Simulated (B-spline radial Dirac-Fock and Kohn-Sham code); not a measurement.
**Electron momentum distribution of Pu⁸⁹⁺: Compton profiles**

System: plutonium as Pu⁸⁹⁺, configuration [He] 2s2 2p1.

The computed values come from a radial atomic solver: the impulse approximation on configuration-average Dirac-Fock orbitals. pz is in atomic units of momentum; subshell profiles are per electron, for a selection of subshells; open shells are spread over both j values by their weights.

```
 pz   J total   J 2s1/2   J 2p1/2   J 2p3/2
  7   0.07103    0.0218    0.0118    0.0140
 10   0.06543    0.0192    0.0117    0.0139
 15   0.05418    0.0141    0.0113    0.0131
 20   0.04283   0.00927    0.0105    0.0117
 30   0.02574   0.00314   0.00801   0.00792
 40   0.01674   0.00105   0.00531   0.00451
 60  0.009436  0.000635   0.00194   0.00120
100  0.003675  0.000373  0.000285  9.91e-05
```

Question: What is the peak value J(0), and which subshell contributes most to it?

Answer: J(0) = 0.07709. The 2s1/2 subshell gives the largest part, 64 %.

Mean momentum ⟨p⟩ by subshell (a.u.): 1s1/2 116, 2s1/2 43.0, 2p1/2 55.3, 2p3/2 44.3.
